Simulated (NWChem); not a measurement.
```json
[
 {"": "A", "SMILES": "[SH][W](=[NH])(=[O])[F]", "formula": "WNH2SOF", "geometry optimised at": "PBE0/def2-SVP"},
 {"": "B", "SMILES": "[NH2][Ta](=[O])([Cl])[Cl]", "formula": "TaNH2OCl2", "geometry optimised at": "PBE0/def2-SVP"},
 {"": "C", "SMILES": "[Br][Sn][Br]", "formula": "SnBr2, singlet", "geometry optimised at": "PBE0/def2-SVP"},
 {"": "D", "SMILES": "[NH]=[W]([OH])(=[NH])[NH2]", "formula": "WN3H5O", "geometry optimised at": "PBE0/def2-SVP"}
]
```

Q: Rank by dipole moment, lowest first, as NWChem gives it at N12/def2-SVP; def2 core potentials past Kr. Flexible species stand in one conformer each, which need not be the lowest.

A: D (1.09 D), A (2.59 D), C (2.89 D), B (3.72 D)
